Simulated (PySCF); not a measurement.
Compound: 1-chloro-3-ethylbenzene, C₈H₉Cl.
SMILES: `CCc1cc(Cl)ccc1`

Torsions of this conformer, `[CH3:1][CH2:2][c:3]1[cH:4][cH:5][cH:6][c:7]([Cl:8])[cH:9]1`: C1–C2–C3–C4 -89°.

The closed-shell ground state was solved at several levels (PySCF, density fitting, gas phase, non-relativistic). Isolated species at its PBE0-D3(BJ)/def2-SVP geometry (one conformer only).

| level | basis functions | total energy (Eh) | HOMO (eV) | LUMO (eV) | gap (eV) | dipole (D) |
| --- | --- | --- | --- | --- | --- | --- |
| PBE0/pcSseg-1 | 205 | -769.8922 | -7.06 | -0.51 | 6.55 | 2.06 |
| B3LYP/def2-SVPD | 259 | -770.1494 | -6.84 | -0.76 | 6.08 | 2.06 |

Problem. What might B3LYP/pcSseg-1 (205 basis functions) give for the same quantities?

Solution. Total energy -770.4442 Eh, HOMO -6.82 eV, LUMO -0.67 eV, gap 6.15 eV, dipole 2.01 D.

Problem. Over all these levels, which gives the widest orbital gap and which the narrowest?

Solution. PBE0/pcSseg-1 (global hybrid, 25 % exact exchange) has the widest, 6.55 eV, and B3LYP/def2-SVPD (global hybrid, 20 % exact exchange) the narrowest, 6.08 eV. Functional and basis both differ between the two, so the spread mixes both effects.

Problem. How far do the dipole and the HOMO energy spread over the levels?

Solution. The dipole runs from 2.01 to 2.06 D (mean 2.04 D) and the HOMO from -7.06 to -6.82 eV.

Wall time of the runs with 18 atoms in the input: B3LYP/pcSseg-1 NMR shielding, 30 s; PBE0/pcSseg-1 NMR shielding, 32 s; TDDFT B3LYP/def2-SVPD, 71 s. They ran on one thread (processor not recorded). This isn't a like-for-like benchmark.
